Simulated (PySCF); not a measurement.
# TDDFT excited states: C2H5AlOSi

Species: C2H5AlOSi.
Structure used (PBE0-D3(BJ)/def2-SVP), in Å, numbered top down from 1:
```xyz
10
C2H5AlOSi angstrom
C      3.211   -0.671   -0.698
C      2.207    0.011   -0.565
Al     0.653    1.098   -0.367
O     -0.789    0.367    0.138
Si    -2.180   -0.370    0.622
H      4.095   -1.274   -0.813
H      0.669    2.645   -0.657
H     -2.475   -1.545   -0.253
H     -2.050   -0.840    2.035
H     -3.328    0.585    0.540
```

Computed, not measured: PySCF, TDDFT B3LYP/def2-SVPD, vertical, gas phase, core orbitals frozen in the response.

Problem. List the vertical singlet excitations with oscillator strengths and describe the spectrum.

Solution. 

```tsv
state	E (eV)	E (kJ/mol)	λ (nm)	f	main configurations (H = HOMO, L = LUMO)
S1	5.09	491	243.6	0.0004	H→L (96%)
S2	5.58	539	222.1	0.036	H-1→L (76%), H→L+1 (14%)
S3	5.74	554	216.0	0.0032	H-2→L (97%)
S4	6.19	597	200.3	0.0004	H-1→L+1 (68%), H-1→L+2 (26%)
S5	6.32	610	196.1	0.068	H-3→L (96%)
S6	6.70	646	185.1	0.013	H-4→L (93%)
S7	6.72	648	184.6	0.010	H-2→L+1 (80%), H→L+1 (12%)
S8	6.88	664	180.2	0.093	H→L+1 (61%), H-2→L+1 (16%), H→L+2 (14%)
S9	6.96	671	178.2	0.0020	H-3→L+1 (52%), H-1→L+2 (29%), H-1→L+1 (16%)
S10	7.16	691	173.1	0.031	H-3→L+1 (43%), H-1→L+2 (40%), H-1→L+1 (12%)
```

Triplets, Tamm–Dancoff:

```csv
state,E (eV),λ (nm),"main configurations (H = HOMO, L = LUMO)"
T1,4.51,275.1,"H-1→L (78%), H-1→L+6 (9%)"
T2,4.77,260.1,H→L (86%)
T3,5.19,239.0,"H→L+1 (44%), H→L+2 (38%)"
T4,5.51,225.2,"H-2→L (84%), H-4→L (14%)"
```

The lowest singlet comes at 244 nm (491 kJ/mol) in the ultraviolet; it is dark (f under 0.0005); its leading configuration is HOMO→LUMO (96%). The most intense listed level is S8 at 6.88 eV (180 nm, f = 0.093), 1.79 eV above S1. Löwdin shares by element: HOMO carbon 86%, aluminium 5%, hydrogen 4% or more; LUMO aluminium 42%, carbon 37%, oxygen 11%. The oscillator strengths of these states sum to 0.257; summed over the whole spectrum of an exact calculation they would give the number of electrons, 52 (Thomas–Reiche–Kuhn). Weighted by f, the mean energy of these states is 6.55 eV. The listed states span 2.07 eV, and the widest gap between neighbours is 0.49 eV (S1 to S2). All these states lie below the vertical ionisation energy of 10.57 eV (ΔSCF). Singlets were solved by full linear response, triplets in the Tamm–Dancoff approximation.

Run time: the TDDFT B3LYP/def2-SVPD run behind this (10 atoms in its input) took 66 s (wall time) on one thread (processor not recorded).
